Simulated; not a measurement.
Question: Coulomb parameter of the 5f shell of the einsteinium ion Es+ in the model configuration [Rn] 5f10 6d1 7s1, as a second difference U = [E(n + 0.5) + E(n - 0.5) - 2 E(n)] / (0.5)^2 with all orbitals relaxed. "Bare": the charge of the atom changes with n. "Screened": the 6d shell takes up the change at fixed total charge, which measures U(5f,5f) + U(6d,6d) - 2 U(5f,6d). All-electron calculation, Dirac Kohn-Sham, PBE, spin-unpolarised, spherical densities, point nucleus; open shells are shared between the two j in proportion to 2j + 1. Program: a radial shooting solver on a logarithmic mesh with Libxc functionals. Estimate both.

Answer: U(bare) = 12.805 eV, U(screened by 6d) = 3.130 eV, against the Slater integral F0(5f,5f) = 22.067 eV with frozen orbitals.

Cost: 5 timed runs behind this took 0.41 to 0.44 s of wall time each (median 0.43 s), on one thread (processor not recorded).
